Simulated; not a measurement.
The numbers below are computed, except where a source is named.
Species: the lawrencium ion Lr3+. Configuration: [Rn] 5f14.

Code: a radial shooting solver on a logarithmic mesh with Libxc functionals. Model: non-relativistic Kohn-Sham, r2SCAN, spin-polarised, spherical densities, point nucleus; meta-GGA in the generalised Kohn-Sham scheme; relativity is left out, which matters for an element this heavy.

Energy parts (hartree):
total: -33562.1779
kinetic: 33556.1973
electron-nucleus: -79569.4245
Hartree: 12976.0195
exchange-correlation: -524.9703

Orbitals (lengths in bohr, moments of r in powers of bohr; r(90%) holds 90 % of the orbital's charge):
| orbital | occ. | eigenvalue (hartree) | r(90%) | <r^4> | <r> | <1/r> |
|---|---|---|---|---|---|---|
| 1s | 2 | -4672.511 | 0.0261 | 2.080e-07 | 0.01467 | 102.4 |
| 2s | 2 | -830.9914 | 0.0935 | 0.00003194 | 0.06113 | 24.42 |
| 2p | 6 | -806.8200 | 0.0829 | 0.00001968 | 0.05149 | 24.46 |
| 3s | 2 | -218.1551 | 0.219 | 0.0009911 | 0.1508 | 9.723 |
| 3p | 6 | -206.0574 | 0.212 | 0.0008503 | 0.1427 | 9.687 |
| 3d | 10 | -183.4737 | 0.189 | 0.0005303 | 0.1231 | 9.644 |
| 4s | 2 | -59.01751 | 0.447 | 0.01751 | 0.3150 | 4.514 |
| 4p | 6 | -53.17953 | 0.448 | 0.01760 | 0.3128 | 4.439 |
| 4d | 10 | -42.25243 | 0.448 | 0.01727 | 0.3055 | 4.299 |
| 4f | 14 | -26.98386 | 0.435 | 0.01512 | 0.2859 | 4.098 |
| 5s | 2 | -13.76009 | 0.890 | 0.2790 | 0.6335 | 2.153 |
| 5p | 6 | -11.32570 | 0.926 | 0.3256 | 0.6541 | 2.065 |
| 5d | 10 | -6.97793 | 1.02 | 0.4815 | 0.7078 | 1.871 |
| 5f | 14 | -1.74742 | 1.43 | 1.912 | 0.9169 | 1.431 |
| 6s | 2 | -2.58140 | 2.04 | 7.529 | 1.434 | 0.8955 |
| 6p | 6 | -1.89597 | 2.28 | 11.78 | 1.590 | 0.8001 |

The highest occupied level is 5f at -47.550 eV. The density falls to 0.001 e/bohr^3 at r = 3.28 bohr. The electron density at the nucleus is 7.916e+05 e/bohr^3.

Timing: the calculation behind this needed 0.29 s (wall time) on one thread (processor not recorded).
